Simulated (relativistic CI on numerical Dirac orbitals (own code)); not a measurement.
Calculated at this level of theory: Dirac-Coulomb-Breit CI, KLI orbitals optimised for each configuration, model QED, unscaled Slater integrals (own radial code, finite nucleus).

Configuration list (outside the closed core [Ne]): 3s²3p⁶3d⁴, 3s²3p⁵3d⁵, 3s²3p⁴3d⁶, 3s3p⁶3d⁵, 3p⁶3d⁶, 3s3p⁵3d⁶, 3s²3p⁶3d³4s, 3s²3p⁶3d³4p, 3s²3p⁴3d⁵4s, 3s²3p⁶3d³4d, 3s²3p⁵3d⁴4s, 3s²3p⁶3d³4f, 3s²3p⁴3d⁵4p, 3s²3p⁶3d²4s², 3s²3p⁵3d⁴4p, 3s²3p⁶3d²4s4p, 3s²3p⁶3d²4s4d, 3s²3p⁶3d³5s, 3s²3p⁶3d²4p², 3s²3p⁵3d³4s², 3s3p⁶3d⁴4s, 3s²3p⁶3d³5p, 3s²3p⁶3d²4p4d, 3s²3p⁵3d³4s4p, 3s²3p⁶3d³5d, 3p⁶3d⁵4s, 3s²3p⁶3d³5g. Levels of other configurations are missing.

At this charge energies of transitions that change n are usually good to better than 1 %, and those within a shell (Δn = 0) to a few per cent.

Outline of the computed level scheme of Hs LXXXVII. Lowest level of each configuration: 3s²3p⁶3d⁴ ³P0 at 0.00 eV; 3s²3p⁵3d⁵ ³F°4 at 925.45 eV.

Some strong electric-dipole decays among the lowest 45 levels: 3s²3p⁵3d⁵ ³D°1 → 3s²3p⁶3d⁴ ³P0 (8.5e+12 s⁻¹); 3s²3p⁵3d⁵ ³F°2 → 3s²3p⁶3d⁴ ⁵D1 (2.4e+11 s⁻¹); 3s²3p⁵3d⁵ ³F°3 → 3s²3p⁶3d⁴ ¹D2 (1.4e+11 s⁻¹); 3s²3p⁵3d⁵ ³D°1 → 3s²3p⁶3d⁴ ¹D2 (5.6e+10 s⁻¹); 3s²3p⁵3d⁵ ³F°2 → 3s²3p⁶3d⁴ ³F3 (4.1e+10 s⁻¹); 3s²3p⁵3d⁵ ³F°3 → 3s²3p⁶3d⁴ ³F3 (4.1e+10 s⁻¹); 3s²3p⁵3d⁵ ³F°4 → 3s²3p⁶3d⁴ ¹G4 (3.9e+10 s⁻¹); 3s²3p⁵3d⁵ ³F°3 → 3s²3p⁶3d⁴ ⁵D2 (3.9e+10 s⁻¹).

LS names give the leading component of a level, which can be under half, so a name can repeat, a term be missing and a line seem to break the LS rules.

Timing: the run behind this took 15 s (wall time) on one thread (processor not recorded).
